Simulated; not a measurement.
The numbers below are computed, except where a source is named.
All-electron atom: At39+ in [Kr] 4d10 (the NIST ground configuration). Code: a radial shooting solver on a logarithmic mesh with Libxc functionals. Model: Dirac Kohn-Sham, LB94 model potential, spin-unpolarised, spherical densities, finite nucleus; Fermi nuclear charge, rms radius 5.5391 fm.

Unscreened Slater integrals over Kohn-Sham orbitals (eV). Large and small components are both included. Empty in this configuration: 5s1/2.

integral,value
"F0(4d5/2,4d5/2)",67.190
"F2(4d5/2,4d5/2)",34.205
"F4(4d5/2,4d5/2)",23.257
"F0(4d5/2,4d3/2)",67.908
"F2(4d5/2,4d3/2)",34.481
"G2(4d5/2,4d3/2)",34.255
"G4(4d5/2,4d3/2)",23.298
"F0(4d5/2,4p3/2)",66.835
"F2(4d5/2,4p3/2)",34.185
"G1(4d5/2,4p3/2)",42.256
"G3(4d5/2,4p3/2)",27.110
"F0(4d5/2,4p1/2)",69.405
"G3(4d5/2,4p1/2)",28.148
"F0(4d5/2,5s1/2)",47.563
"G2(4d5/2,5s1/2)",5.6454
"F0(4d3/2,4d3/2)",68.661
"F2(4d3/2,4d3/2)",34.817
"F0(4d3/2,4p3/2)",67.528
"F2(4d3/2,4p3/2)",34.393
"G1(4d3/2,4p3/2)",41.953
"G3(4d3/2,4p3/2)",26.999
"F0(4d3/2,4p1/2)",70.217
"G1(4d3/2,4p1/2)",45.197
"F0(4d3/2,5s1/2)",47.800
"G2(4d3/2,5s1/2)",5.4625
"F0(4p3/2,4p3/2)",66.677
"F2(4p3/2,4p3/2)",34.682
"F0(4p3/2,4p1/2)",69.153
"G2(4p3/2,4p1/2)",34.554
"F0(4p3/2,5s1/2)",47.486
"G1(4p3/2,5s1/2)",5.0431
"F0(4p1/2,4p1/2)",72.091
"F0(4p1/2,5s1/2)",48.325
"G1(4p1/2,5s1/2)",4.9121
"F0(5s1/2,5s1/2)",40.212

Run time: the calculation behind this took 0.18 s of wall time on one thread (processor not recorded).
